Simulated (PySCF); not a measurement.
Geometry:
| atom | x (Å) | y (Å) | z (Å) |
| --- | --- | --- | --- |
| C1 | 2.275 | -1.951 | 0.600 |
| C2 | 1.946 | -0.787 | 0.671 |
| C3 | 1.536 | 0.601 | 0.705 |
| P4 | 0.122 | 1.048 | -0.413 |
| C5 | 0.466 | 0.181 | -1.972 |
| Se6 | -0.051 | 3.134 | -0.587 |
| C7 | -1.341 | 0.194 | 0.295 |
| C8 | -2.408 | 0.951 | 0.580 |
| P9 | -1.353 | -1.650 | 0.378 |
| H10 | 2.568 | -2.983 | 0.547 |
| H11 | 2.355 | 1.269 | 0.391 |
| H12 | 1.233 | 0.923 | 1.715 |
| H13 | -0.384 | 0.356 | -2.646 |
| H14 | 0.605 | -0.898 | -1.808 |
| H15 | 1.370 | 0.621 | -2.416 |
| H16 | -3.330 | 0.514 | 0.979 |
| H17 | -2.375 | 2.035 | 0.410 |
| H18 | -0.630 | -1.804 | 1.597 |
| H19 | -2.636 | -1.752 | 0.996 |

Geometry: PBE0-D3(BJ)/def2-SVP; GIAO absolute shieldings from PySCF 2.14, gas phase, non-relativistic, averaged over equivalent atoms.

At mPW1PW91/pcSseg-1 (241 basis functions, 55 s wall time on 1 thread of an Arm Neoverse V1, shared host):
| atoms | σ (ppm) |
| --- | --- |
| C8 | 26.8 |
| C7 | 38.2 |
| C1 | 100.4 |
| C2 | 102.4 |
| C3 | 151.1 |
| C5 | 161.2 |
| P4 | 270.3 |
| P9 | 440.8 |
| Se6 | 2133.5 |
| H17 | 23.87 |
| H16 | 24.51 |
| H18/H19 | 26.87 |
| H11 | 28.39 |
| H12 | 28.60 |
| H10 | 28.97 |
| H13/H14/H15 | 29.36 |

Question: Predict the values at PBE0/pcSseg-1 on the same geometry.

Answer: 
```csv
atoms,σ at PBE0/pcSseg-1,change
C8,27.6,+0.8
C7,39.0,+0.8
C1,101.0,+0.6
C2,102.7,+0.3
C3,151.9,+0.8
C5,162.1,+0.9
P4,273.9,+3.6
P9,444.6,+3.8
Se6,2142.9,+9.4
H17,23.82,-0.05
H16,24.45,-0.06
H18/H19,26.79,-0.08
H11,28.33,-0.06
H12,28.54,-0.06
H10,28.93,-0.04
H13/H14/H15,29.30,-0.06
```

The largest change is at Se6 (selenium bonded to P). Cost: 241 basis functions, 58 s wall time on 1 thread of an Arm Neoverse V1, shared host. The order of the carbon signals is the same at both levels.

Relativistic effects, spin–orbit coupling among them, are left out; they matter for Se and for the light atoms bonded to it.
